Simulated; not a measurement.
Geometry optimisation, RKS PBE0-D4/STO-3G.

Input file:

```yaml
crystal:
  periodic: [false, false, false]
  atoms:
    - { symbol: C, position_ang: [-2.1714, 0.2194, 1.727] }
    - { symbol: "N", position_ang: [-1.0929, -0.2479, 1.3659] }
    - { symbol: Si, position_ang: [-0.8789, -0.4707, -0.3538] }
    - { symbol: O, position_ang: [-1.451, -1.9484, -0.6139] }
    - { symbol: Si, position_ang: [1.3986, -0.4211, -0.9595] }
    - { symbol: C, position_ang: [2.1176, 1.2256, -0.4322] }
    - { symbol: H, position_ang: [-3.0034, 0.5591, 1.0249] }
    - { symbol: H, position_ang: [-2.3859, 0.4478, 2.7793] }
    - { symbol: H, position_ang: [-1.6211, 0.5781, -1.0199] }
    - { symbol: H, position_ang: [-1.3851, -2.5855, 0.1404] }
    - { symbol: H, position_ang: [1.5361, -0.5825, -2.3938] }
    - { symbol: H, position_ang: [2.1639, -1.5185, -0.2729] }
    - { symbol: H, position_ang: [3.1271, 1.2959, -0.7195] }
    - { symbol: H, position_ang: [2.0215, 1.3675, 0.6691] }
    - { symbol: H, position_ang: [1.6031, 2.0306, -0.9118] }
basis:
  gaussian: { orbitals: STO-3G }
hamiltonian:
  xc: pbe0
  dispersion: d4
relax:
  f_tol: 0.02
  max_steps: 40
scf:
  lower_state_search: "off"
output:
  orbitals: {}
```

Run as:

```bash
$ dft run input.yaml --threads 1 --pin off --max-ram 2048MiB --backend cpu --events-out ev --progress --plain --runs-dir out
```

Q: Where does it end, and by what steps?

A: The run converged. The force dipped under the threshold on the way, but the program's further checks kept it going. Limits of this set-up: minimal basis. After 32 steps the energy has fallen by 0.945 eV; H7 moved furthest, 1.20 Å.

```json
{"step": "0", "energy less start (eV)": "0.0000", "largest force component (eV/Å)": "5.161", "accepted": "yes"}
{"step": "2", "energy less start (eV)": "-0.7201", "largest force component (eV/Å)": "1.827", "accepted": "yes"}
{"step": "4", "energy less start (eV)": "-0.8962", "largest force component (eV/Å)": "0.715", "accepted": "yes"}
{"step": "6", "energy less start (eV)": "-0.9117", "largest force component (eV/Å)": "0.151", "accepted": "yes"}
{"step": "8", "energy less start (eV)": "-0.9199", "largest force component (eV/Å)": "0.433", "accepted": "yes"}
{"step": "10", "energy less start (eV)": "-0.9283", "largest force component (eV/Å)": "0.461", "accepted": "yes"}
{"step": "12", "energy less start (eV)": "-0.9365", "largest force component (eV/Å)": "0.187", "accepted": "yes"}
{"step": "14", "energy less start (eV)": "-0.9401", "largest force component (eV/Å)": "0.146", "accepted": "yes"}
{"step": "16", "energy less start (eV)": "-0.9419", "largest force component (eV/Å)": "0.259", "accepted": "yes"}
{"step": "18", "energy less start (eV)": "-0.9430", "largest force component (eV/Å)": "0.081", "accepted": "no"}
{"step": "20", "energy less start (eV)": "-0.9433", "largest force component (eV/Å)": "0.022", "accepted": "yes"}
{"step": "22", "energy less start (eV)": "-0.9442", "largest force component (eV/Å)": "0.100", "accepted": "yes"}
{"step": "24", "energy less start (eV)": "-0.9445", "largest force component (eV/Å)": "0.032", "accepted": "yes"}
{"step": "26", "energy less start (eV)": "-0.9448", "largest force component (eV/Å)": "0.041", "accepted": "yes"}
{"step": "28", "energy less start (eV)": "-0.9450", "largest force component (eV/Å)": "0.026", "accepted": "yes"}
{"step": "30", "energy less start (eV)": "-0.9452", "largest force component (eV/Å)": "0.017", "accepted": "yes"}
{"step": "32", "energy less start (eV)": "-0.9452", "largest force component (eV/Å)": "0.015", "accepted": "yes"}
```

```xyz
15
Properties=species:S:1:pos:R:3
C -1.753 0.635 1.622
N -1.169 -0.476 1.310
Si -0.961 -0.783 -0.475
O -1.528 -2.366 -0.785
Si 1.227 -0.413 -0.930
C 1.800 1.192 -0.156
H -2.150 1.400 0.920
H -1.900 0.895 2.688
H -1.835 0.075 -1.252
H -0.984 -2.949 -0.155
H 1.431 -0.352 -2.360
H 2.033 -1.500 -0.424
H 2.865 1.361 -0.344
H 1.650 1.183 0.928
H 1.252 2.049 -0.559
```

The run took 89 s on 1 thread of Arm Neoverse V2 (shared host), peak memory 0.14 GiB.
